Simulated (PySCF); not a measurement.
The aim was a calculation of I4Ta (SMILES [I][Ta+]([I])([I])[I]), charge +1, singlet, geometry from GFN2-xTB (such geometries of metal compounds can be far from the true shape) (the multiplicity is a formal guess) (core potentials on I, Ta) with DF-SCAN/def2-SV(P) in PySCF.

The PySCF input:
```python
from pyscf import gto, scf, dft

mol = gto.Mole()
mol.atom = '''
    Ta   -0.00000000    0.00000000    0.00000000
    I     2.11003522   -0.60975355   -1.50846892
    I     0.78869445    0.38742437    2.51543036
    I    -1.14079482    2.22296751   -0.92548858
    I    -1.75793485   -2.00063833   -0.08147287
'''
mol.basis = 'def2-sv(p)'
mol.ecp = {'I': 'def2-sv(p)', 'Ta': 'def2-sv(p)'}
mol.charge = 1
mol.verbose = 3
mol.build()

mf = dft.RKS(mol)
mf.xc = 'scan'
mf.grids.level = 0
mf = mf.density_fit(auxbasis='def2-universal-jkfit')
mf.kernel()
mf.analyze()
```

What the program printed (banner, timings and long lists left out):

```
converged SCF energy = -1248.16134241294
**** MO energy ****
MO #1   energy= -7.00101846761753  occ= 2
MO #2   energy= -7.00089689272888  occ= 2
MO #3   energy= -7.00078657510676  occ= 2
MO #4   energy= -7.00054667274002  occ= 2
MO #5   energy= -5.00597143264607  occ= 2
MO #6   energy= -5.00555453443519  occ= 2
MO #7   energy= -5.00534729901649  occ= 2
MO #8   energy= -5.00502393345324  occ= 2
MO #9   energy= -4.99990244864904  occ= 2
MO #10  energy= -4.99983132446268  occ= 2
MO #11  energy= -4.9998030660542   occ= 2
MO #12  energy= -4.99977087583098  occ= 2
MO #13  energy= -4.99975400270983  occ= 2
MO #14  energy= -4.9997201141181   occ= 2
MO #15  energy= -4.99963169865465  occ= 2
MO #16  energy= -4.99952440265016  occ= 2
MO #17  energy= -2.94081160247301  occ= 2
MO #18  energy= -2.0407463040405   occ= 2
MO #19  energy= -2.03974979616575  occ= 2
MO #20  energy= -2.03938623710168  occ= 2
MO #21  energy= -2.03891482543565  occ= 2
MO #22  energy= -2.03746634963646  occ= 2
MO #23  energy= -2.0374330020692   occ= 2
MO #24  energy= -2.03729331828388  occ= 2
MO #25  energy= -2.0369842573104   occ= 2
MO #26  energy= -2.03690786399882  occ= 2
MO #27  energy= -2.03685908117223  occ= 2
MO #28  energy= -2.03683549949085  occ= 2
MO #29  energy= -2.03677953529998  occ= 2
MO #30  energy= -2.03230791525141  occ= 2
MO #31  energy= -2.03218943016159  occ= 2
MO #32  energy= -2.03217487346243  occ= 2
MO #33  energy= -2.03215923239801  occ= 2
MO #34  energy= -2.03206522242464  occ= 2
MO #35  energy= -2.03201839545345  occ= 2
MO #36  energy= -2.03200772637435  occ= 2
MO #37  energy= -2.03176688950887  occ= 2
MO #38  energy= -1.690887780733    occ= 2
MO #39  energy= -1.69055134630398  occ= 2
MO #40  energy= -1.69045125224922  occ= 2
MO #41  energy= -0.851796617211599 occ= 2
MO #42  energy= -0.841315247541409 occ= 2
MO #43  energy= -0.841202708420496 occ= 2
MO #44  energy= -0.841036466855009 occ= 2
MO #45  energy= -0.528333536308506 occ= 2
MO #46  energy= -0.492466268187329 occ= 2
MO #47  energy= -0.492326375047659 occ= 2
MO #48  energy= -0.492113629766677 occ= 2
MO #49  energy= -0.46940518277393  occ= 2
MO #50  energy= -0.469352200347119 occ= 2
MO #51  energy= -0.451094886074984 occ= 2
MO #52  energy= -0.451090652127287 occ= 2
MO #53  energy= -0.450970748707651 occ= 2
MO #54  energy= -0.422824295793637 occ= 2
MO #55  energy= -0.422703541962708 occ= 2
MO #56  energy= -0.422682914072015 occ= 2
MO #57  energy= -0.325594896908263 occ= 0
MO #58  energy= -0.325304434637467 occ= 0
MO #59  energy= -0.297806305253832 occ= 0
MO #60  energy= -0.297695570321431 occ= 0
MO #61  energy= -0.297544807262517 occ= 0
MO #62  energy= -0.171842001947896 occ= 0
MO #63  energy= -0.107096643849413 occ= 0
MO #64  energy= -0.0880586341527561 occ= 0

WARN: System has nonzero charge 1; the dipole moment is origin-dependent.
Location of origin: [0. 0. 0.]

Dipole moment(X, Y, Z, Debye):  0.00474,  0.02125,  0.00431
```

**Question.** What went wrong, and how is it mended?

**Answer.** grids.level = 0 is too coarse. The run ends without an error, but with the wrong result: -1248.16134 Eh against -1248.20200 Eh for the correct input (25.51 kcal/mol). Mend: leave the default.
```diff
 mf.xc = 'scan'
-mf.grids.level = 0
 mf = mf.density_fit(auxbasis='def2-universal-jkfit')
```
